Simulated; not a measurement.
def2 core potentials replace the inner electrons of Sn.

B3LYP has the VWN-RPA correlation part, as in Gaussian. 

Cartesian coordinates (Å):
```xyz
17

Sn     0.7366     0.7365     0.7357
Sn     0.7272    -1.6664    -1.7186
Sn    -1.7196     0.7275    -1.6652
Sn    -1.6656    -1.7187     0.7295
O      1.7479    -0.4588    -0.5084
O     -0.5077     1.7480    -0.4592
O     -0.4580    -0.5071     1.7485
O     -2.7164    -0.5090    -0.4585
O     -0.4605    -2.7164    -0.5079
O     -0.5103    -0.4611    -2.7158
H      1.7014    -2.6301    -2.7252
H     -2.7265     1.7017    -2.6286
H     -2.6286    -2.7247     1.7049
C      1.9700     1.9697     1.9673
H      1.7530     1.7369     3.0182
H      1.7367     3.0202     1.7496
H      3.0204     1.7520     1.7337
```
Charge 0, spin multiplicity 1.

Estimate the HOMO, dipole moment and HOMO–LUMO gap that B3LYP-D3(BJ)/def2-SVP returns for this input.


```yaml
HOMO: -7.70 eV
dipole_moment: 1.48 D
HOMO–LUMO gap: 5.72 eV
```
